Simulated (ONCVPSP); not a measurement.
**PBE ONCV dataset for praseodymium (Pr), scalar-relativistic all-electron reference.**

The input file (ONCVPSP 4.0.1):

```
# ATOM AND REFERENCE CONFIGURATION
# atsym  z   nc   nv     iexc    psfile
  Pr 59.00   10    4        4      upf
#
#   n    l    f
    1    0    2.00
    2    0    2.00
    2    1    6.00
    3    0    2.00
    3    1    6.00
    3    2   10.00
    4    0    2.00
    4    1    6.00
    4    2   10.00
    4    3    2.00
    5    0    2.00
    5    1    6.00
    5    2    1.00
    6    0    1.00
#
# PSEUDOPOTENTIAL AND OPTIMIZATION
# lmax
    3
#
#   l,   rc,      ep,       ncon, nbas, qcut
    0    2.25    0.00    4    9    5.20
    1    2.90    0.00    4    8    4.00
    2    2.95    0.00    4    8    5.80
    3    2.75    0.24    5    8    3.70
#
# LOCAL POTENTIAL
# lloc, lpopt,  rc(5),   dvloc0
    4    3    2.15    0.00
#
# VANDERBILT-KLEINMAN-BYLANDER PROJECTORs
# l, nproj, debl
    0    2    2.30
    1    2    1.70
    2    3    1.00
    3    2    2.60
#
# MODEL CORE CHARGE
# icmod, fcfact, rcfact
    1    0.30    0.00
#
# LOG DERIVATIVE ANALYSIS
# epsh1, epsh2, depsh
   -3.00    5.00    0.02
#
# OUTPUT GRID
# rlmax, drl
    6.00    0.01
#
# TEST CONFIGURATIONS
# ncnf
    4
# nvcnf
#   n    l    f
    4
    5    0    2.00
    5    1    6.00
    5    2    1.00
    6    0    2.00
#
    4
    5    0    2.00
    5    1    6.00
    5    2    1.00
    6    0    0.00
#
    4
    5    0    2.00
    5    1    6.00
    5    2    0.00
    6    0    0.00
#
    4
    5    0    2.00
    5    1    6.00
    5    2    1.50
    6    0    1.50
#
```

Command:

```bash
oncvpsp.x < Pr.dat > Pr.out
```

Resulting log (shortened: citation, most of the input echo, consistency checks and plot data are left out):

```
ONCVPSP  (Optimized Norm-Conservinng Vanderbilt PSeudopotential)
scalar-relativistic version 4.0.1

#   n    l    f        energy (Ha)
    1    0    2.00    -1.5372059E+03
    2    0    2.00    -2.4768431E+02
    2    1    6.00    -2.2165482E+02
    3    0    2.00    -5.3828544E+01
    3    1    6.00    -4.5585925E+01
    3    2   10.00    -3.4017034E+01
    4    0    2.00    -1.1074719E+01
    4    1    6.00    -8.3762400E+00
    4    2   10.00    -4.5154708E+00
    4    3    2.00    -4.4830637E-01
    5    0    2.00    -1.7696396E+00
    5    1    6.00    -1.1004830E+00
    5    2    1.00    -3.1530746E-01
    6    0    1.00    -3.1705813E-01

Reference configufation results
  iterations    26
  all-electron total energy (Ha)   -9.23706191D+03

Begin loop to  construct optimized pseudo wave functions
and semi-local pseudopoentials for all angular momenta

Calculating optimized projector #   1

 for l=   0

    Fraction of norm inside rc  0.929727
    Optimizing pswf for qcut=   5.21 a_B^-1,  ecut=  13.55 Ha
    Residual kinetic energy error=  7.50D-06 Ha

    Energy error per electron        Cutoff
         Ha          eV             Ha
         0.01000     0.27211        7.33
         0.00100     0.02721        9.84
         0.00010     0.00272       11.57
         0.00001     0.00027       14.21

Calculating optimized projector #   2

 for l=   0

    Fraction of norm inside rc  0.070391
    Optimizing pswf for qcut=   5.21 a_B^-1,  ecut=  13.55 Ha
    Residual kinetic energy error=  7.43D-06 Ha

    Energy error per electron        Cutoff
         Ha          eV             Ha
         0.01000     0.27211        5.95
         0.00100     0.02721        9.18
         0.00010     0.00272       11.39
         0.00001     0.00027       13.92

WARNING wellstate: moderately localized bound state found for n= 6 l=  1
WARNING scattering state with energy  0.05000000
WARNING will be used for the first projector

   Wellstate for l =  1  n =  7
     eigenvalue =   0.0500
     asymptotic potential =   0.5500
     half-point radius = 11.4802

Calculating optimized projector #   1

 for l=   1

    Fraction of norm inside rc  0.960433
    Optimizing pswf for qcut=   4.00 a_B^-1,  ecut=   7.99 Ha
    Residual kinetic energy error=  4.35D-06 Ha

    Energy error per electron        Cutoff
         Ha          eV             Ha
         0.01000     0.27211        4.32
         0.00100     0.02721        5.61
         0.00010     0.00272        6.69
         0.00001     0.00027        7.63

Calculating optimized projector #   2

 for l=   1

    Fraction of norm inside rc  0.075714
    Optimizing pswf for qcut=   4.00 a_B^-1,  ecut=   7.99 Ha
    Residual kinetic energy error=  2.10D-06 Ha

    Energy error per electron        Cutoff
         Ha          eV             Ha
         0.01000     0.27211        3.28
         0.00100     0.02721        4.71
         0.00010     0.00272        5.94
         0.00001     0.00027        7.14

   Wellstate for l =  2  n =  7
     eigenvalue =   0.6847
     asymptotic potential =   1.1847
     half-point radius =  6.4196

   Wellstate for l =  2  n =  8
     eigenvalue =   1.6847
     asymptotic potential =   2.1847
     half-point radius =  5.8360

Calculating optimized projector #   1

 for l=   2

    Fraction of norm inside rc  0.667059
    Optimizing pswf for qcut=   5.80 a_B^-1,  ecut=  16.84 Ha
    Residual kinetic energy error=  2.24D-09 Ha

    Energy error per electron        Cutoff
         Ha          eV             Ha
         0.01000     0.27211        5.06
         0.00100     0.02721        7.17
         0.00010     0.00272        9.18
         0.00001     0.00027       10.95

Calculating optimized projector #   2

 for l=   2

    Fraction of norm inside rc  0.138025
    Optimizing pswf for qcut=   5.80 a_B^-1,  ecut=  16.84 Ha
    Residual kinetic energy error=  5.20D-09 Ha

    Energy error per electron        Cutoff
         Ha          eV             Ha
         0.01000     0.27211        5.32
         0.00100     0.02721        7.33
         0.00010     0.00272        9.13
         0.00001     0.00027       10.67

Calculating optimized projector #   3

 for l=   2

    Fraction of norm inside rc  0.171713
    Optimizing pswf for qcut=   5.80 a_B^-1,  ecut=  16.84 Ha
    Residual kinetic energy error=  3.58D-08 Ha

    Energy error per electron        Cutoff
         Ha          eV             Ha
         0.01000     0.27211        6.25
         0.00100     0.02721        8.25
         0.00010     0.00272        9.65
         0.00001     0.00027       10.84

   Wellstate for l =  3  n =  5
     eigenvalue =   0.2400
     asymptotic potential =   0.7400
     half-point radius =  5.0850

   Wellstate for l =  3  n =  8
     eigenvalue =   2.8400
     asymptotic potential =   3.3400
     half-point radius =  5.1985

Calculating optimized projector #   1

 for l=   3

    Fraction of norm inside rc  0.171876
    Optimizing pswf for qcut=   3.70 a_B^-1,  ecut=   6.85 Ha
    Residual kinetic energy error=  1.81D-02 Ha

    Energy error per electron        Cutoff
         Ha          eV             Ha
         0.01000     0.27211        8.78
         0.00100     0.02721       29.31
         0.00010     0.00272       34.10
         0.00001     0.00027       38.69

Calculating optimized projector #   2

 for l=   3

    Fraction of norm inside rc  0.155749
    Optimizing pswf for qcut=   3.70 a_B^-1,  ecut=   6.85 Ha
    Residual kinetic energy error=  4.24D-01 Ha

    Energy error per electron        Cutoff
         Ha          eV             Ha
         0.01000     0.27211       39.10
         0.00100     0.02721       44.72
         0.00010     0.00272       49.07
         0.00001     0.00027       59.82

Construct Vanderbilt / Kleinmman-Bylander projectors

B matrix Hermiticity error, ll=   0
   1   2    1.1702E-04

  Orthonormal projector coefficients  3.0206E+00 -1.5891E-01

B matrix Hermiticity error, ll=   1
   1   2   -5.6624E-05

  Orthonormal projector coefficients  1.2072E+00  2.0366E-01

B matrix Hermiticity error, ll=   2
   1   2   -4.9005E-05
   1   3    8.0925E-05
   2   3    4.2653E-05

  Orthonormal projector coefficients  1.0225E+00  2.8115E-01  4.0575E-02

B matrix Hermiticity error, ll=   3
   1   2    8.4781E-05

  Orthonormal projector coefficients -1.3080E+01  6.6727E+00

Model core correction analysis
  based on d2Exc/dn_idn_j

d2excae - all-electron derivatives

   -2.625232D-02   -2.290158D-02   -1.009732D-02   -1.992250D-03
   -2.291636D-02   -2.285564D-02   -1.339255D-02   -2.395837D-03
   -1.025068D-02   -1.370919D-02   -1.384600D-02   -3.835833D-03
   -2.230280D-03   -2.981114D-03   -4.817154D-03   -2.628390D-03

d2excps - pseudofunction derivatives with no core correction

   -3.491139D-02   -2.841031D-02   -1.165473D-02   -3.046037D-03
   -2.842714D-02   -2.612738D-02   -1.432571D-02   -3.162731D-03
   -1.181913D-02   -1.466482D-02   -1.446977D-02   -4.093131D-03
   -3.301085D-03   -3.789601D-03   -5.144002D-03   -2.829802D-03

rms 2nd derivative error    3.134183E-03

Polynomial model core charge

d2excps - pseudofunction derivatives with core correction

   -2.391569D-02   -2.158563D-02   -1.048850D-02   -1.762712D-03
   -2.160046D-02   -2.152159D-02   -1.338773D-02   -2.362336D-03
   -1.064183D-02   -1.370428D-02   -1.400174D-02   -3.892659D-03
   -2.000684D-03   -2.947629D-03   -4.874084D-03   -2.625036D-03

rms 2nd derivative error    8.346899E-04

Pseudoatom total energy  -33.599216

Diagnostic tests using Vanderbilt-Kleinman-Bylander pseudopotentials
  1 or more projectors used as specified by nproj input data

   l    rcore       rmatch      e in        delta e   norm test  slope test

   0   2.2526916   2.3210882  -1.7696396  -0.0000009   1.0001593   1.0001559
   0   2.2526916   2.3210882  -0.3170581   0.0000017   1.0000179   1.0000171

   1   2.9134992   3.0019594  -1.1004830   0.0000004   1.0000612   1.0000596
   1   2.9134992   3.0019594   0.0500000   0.0000042   1.0001174   1.0001174

   2   2.9662575   3.0563195  -0.3153075   0.0000001   1.0000395   1.0000454
   2   2.9662575   3.0563195   0.6846925   0.0000074   1.0001256   1.0001256
   2   2.9662575   3.0563195   1.6846925   0.0000191   1.0001617   1.0001617

   3   2.7607881   2.8446116   0.2400000   0.0000056   0.9999287   0.9999287
   3   2.7607881   2.8446116   2.8400000   0.0000441   1.0035801   1.0035801

 Testing for bound ghosts
   n   l    E NL Schr. Eq   E Basis Diag.   E Cutoff

   1   0       -1.769641       -1.769640     69.09
   2   0       -0.317056       -0.296306     69.09

   2   1       -1.100483       -1.100483     35.93

   3   2       -0.315307       -0.315051     50.37

   4   3       -0.044630        0.044819     50.56

 Testing for highly-localized positive-energy ghosts
       l    <radius>/rc     E Basis Diag.   E Cutoff

       3        0.498153        2.738393     50.56  WARNING - GHOST(+)

       3        0.502498       14.185653     50.56  WARNING - GHOST(+)

Test configuration 0

   n   l     f        eae           eps        diff
   1   0  2.0000-1537.20588038
   2   0  2.0000 -247.68431301
   2   1  6.0000 -221.65482173
   3   0  2.0000  -53.82854433
   3   1  6.0000  -45.58592466
   3   2 10.0000  -34.01703418
   4   0  2.0000  -11.07471854
   4   1  6.0000   -8.37624003
   4   2 10.0000   -4.51547082
   4   3  2.0000   -0.44830637
   5   0  2.0000   -1.76963960   -1.76964054   -9.33D-07
   5   1  6.0000   -1.10048300   -1.10048262    3.88D-07
   5   2  1.0000   -0.31530746   -0.31530732    1.43D-07
   6   0  1.0000   -0.31705813   -0.31705647    1.65D-06

    Total energies and differences
      AE_ref= -9.23706191D+03  AE_tst= -9.23706191D+03  dif=  0.00D+00
      PS_ref= -3.35992157D+01  PS_tst= -3.35992157D+01  dif= -5.68D-14
      PSP excitation error=  5.68D-14

Test configuration 1

   n   l     f        eae           eps        diff
   1   0  2.0000-1536.98415301
   2   0  2.0000 -247.46355991
   2   1  6.0000 -221.43401217
   3   0  2.0000  -53.60802239
   3   1  6.0000  -45.36539689
   3   2 10.0000  -33.79651836
   4   0  2.0000  -10.85425327
   4   1  6.0000   -8.15578915
   4   2 10.0000   -4.29509692
   4   3  2.0000   -0.22841740
   5   0  2.0000   -1.54965571   -1.54860369    1.05D-03
   5   1  6.0000   -0.88098173   -0.88032388    6.58D-04
   5   2  1.0000   -0.11025380   -0.11012806    1.26D-04
   6   0  2.0000   -0.13991547   -0.13982050    9.50D-05

    Total energies and differences
      AE_ref= -9.23706191D+03  AE_tst= -9.23728862D+03  dif= -2.27D-01
      PS_ref= -3.35992157D+01  PS_tst= -3.38258979D+01  dif= -2.27D-01
      PSP excitation error= -2.04D-05

Test configuration 2

   n   l     f        eae           eps        diff
   1   0  2.0000-1537.46633658
   2   0  2.0000 -247.94337342
   2   1  6.0000 -221.91396646
   3   0  2.0000  -54.08702115
   3   1  6.0000  -45.84441219
   3   2 10.0000  -34.27554348
   4   0  2.0000  -11.33295326
   4   1  6.0000   -8.63444679
   4   2 10.0000   -4.77355390
   4   3  2.0000   -0.70514797
   5   0  2.0000   -2.02607743   -2.02811257   -2.04D-03
   5   1  6.0000   -1.35487898   -1.35628400   -1.41D-03
   5   2  1.0000   -0.54994954   -0.55045562   -5.06D-04

    Total energies and differences
      AE_ref= -9.23706191D+03  AE_tst= -9.23664808D+03  dif=  4.14D-01
      PS_ref= -3.35992157D+01  PS_tst= -3.31851263D+01  dif=  4.14D-01
      PSP excitation error= -2.54D-04

Test configuration 3

   n   l     f        eae           eps        diff
   1   0  2.0000-1537.86366355
   2   0  2.0000 -248.34365696
   2   1  6.0000 -222.31421332
   3   0  2.0000  -54.48368975
   3   1  6.0000  -46.24111329
   3   2 10.0000  -34.67291080
   4   0  2.0000  -11.72743018
   4   1  6.0000   -9.02893963
   4   2 10.0000   -5.16817929
   4   3  2.0000   -1.09473830
   5   0  2.0000   -2.41018324   -2.41575409   -5.57D-03
   5   1  6.0000   -1.72778590   -1.73298049   -5.19D-03

    Total energies and differences
      AE_ref= -9.23706191D+03  AE_tst= -9.23593675D+03  dif=  1.13D+00
      PS_ref= -3.35992157D+01  PS_tst= -3.24720149D+01  dif=  1.13D+00
      PSP excitation error= -2.04D-03

Test configuration 4

   n   l     f        eae           eps        diff
   1   0  2.0000-1536.95384547
   2   0  2.0000 -247.43176065
   2   1  6.0000 -221.40226828
   3   0  2.0000  -53.57685057
   3   1  6.0000  -45.33422097
   3   2 10.0000  -33.76518374
   4   0  2.0000  -10.82315148
   4   1  6.0000   -8.12461012
   4   2 10.0000   -4.26369936
   4   3  2.0000   -0.19752737
   5   0  2.0000   -1.51876854   -1.51762462    1.14D-03
   5   1  6.0000   -0.85241554   -0.85138589    1.03D-03
   5   2  1.5000   -0.09188817   -0.09148045    4.08D-04
   6   0  1.5000   -0.12944317   -0.12938501    5.82D-05

    Total energies and differences
      AE_ref= -9.23706191D+03  AE_tst= -9.23727180D+03  dif= -2.10D-01
      PS_ref= -3.35992157D+01  PS_tst= -3.38089455D+01  dif= -2.10D-01
      PSP excitation error= -1.55D-04
```

The run took about 5.6 s on one core of a shared server CPU.
